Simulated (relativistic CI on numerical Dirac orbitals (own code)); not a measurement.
## Radial parameters of Og⁶⁵⁺

Computed by Dirac-Coulomb-Breit CI, KLI orbitals optimised for each configuration, model QED (radiative potential, 1s self-energy scaled to tabulated hydrogen-like ionisation energies up to Z = 110 and extrapolated), unscaled Slater integrals (own radial code, finite nucleus).

Slater integrals F^k, G^k are unscaled and averaged over j, outside the closed core [Ar] 3d10 4p6 4d10; ζ comes from projecting the Hamiltonian with its Breit term on Σ l·s of the shell.

- 4s2.4f7: F^2(4f,4f) = 502490, F^4(4f,4f) = 330260, F^6(4f,4f) = 242440, ζ(4f) = 129120 cm⁻¹; <r>(4f) = 0.2127, <r^2>(4f) = 0.05124 (bohr units).
- 4s2.4f6.5s: F^2(4f,4f) = 504670, F^4(4f,4f) = 331780, F^6(4f,4f) = 243580, ζ(4f) = 130470, G^3(4f,5s) = 74815 cm⁻¹; <r>(4f) = 0.2119, <r^2>(4f) = 0.05085, <r>(5s) = 0.3592, <r^2>(5s) = 0.1446 (bohr units).
- 4s2.4f5.5s2: F^2(4f,4f) = 506960, F^4(4f,4f) = 333370, F^6(4f,4f) = 244780, ζ(4f) = 131820 cm⁻¹; <r>(4f) = 0.2111, <r^2>(4f) = 0.05045 (bohr units).

Averages of the first 6 configurations, taken without configuration mixing, which lowers the lowest level and can move excited configurations by several eV; other configurations of the list can lie among them:

```csv
Configuration,Parity,States,Average energy above the lowest level (eV)
4s2.4f7,odd,3432,183.1
4s2.4f6.5s,even,6006,859.2
4s2.4f5.5s2,odd,2002,1555.1
4s.4f8,even,6006,2693.5
4f9,odd,2002,5209.8
4f7.5s2,odd,3432,6589.7
```

The run behind this took 0.87 s on one thread (processor not recorded).
